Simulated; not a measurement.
The numbers below are computed, except where a source is named.
Species: At LXXXV. Configuration: 1s1. Level of theory: scalar-relativistic Kohn-Sham, BLYP, spin-polarised, spherical densities, finite nucleus; open shells are filled with parallel spins first (spin-orbit coupling, left out, can overturn this in heavy ions); Fermi nuclear charge, rms radius 5.5391 fm (a radial shooting solver on a logarithmic mesh with Libxc functionals).

Radial electron density D(r) = 4 pi r^2 rho(r):

| r (bohr) | D(r) (e/bohr) |
|---|---|
| 0.001037 | 6.666 |
| 0.001247 | 8.593 |
| 0.001499 | 11.00 |
| 0.001816 | 14.09 |
| 0.002183 | 17.68 |
| 0.002624 | 21.90 |
| 0.003154 | 26.72 |
| 0.003821 | 32.24 |
| 0.004593 | 37.75 |
| 0.005521 | 43.03 |
| 0.00669 | 47.69 |
| 0.008042 | 50.59 |
| 0.009666 | 51.24 |
| 0.01162 | 49.08 |
| 0.01408 | 43.69 |
| 0.01692 | 35.97 |
| 0.02034 | 26.87 |
| 0.02445 | 17.85 |
| 0.02963 | 10.02 |
| 0.03561 | 4.841 |
| 0.0428 | 1.906 |
| 0.05145 | 0.5863 |
| 0.06234 | 0.1248 |
| 0.07494 | 0.01967 |
| 0.09007 | 0.002013 |
| 0.1091 | 0.0001072 |

D(r) has 1 maximum, at r = 0.00921 bohr.

Run time: the calculation behind this took 0.04 s of wall time on one thread (processor not recorded).
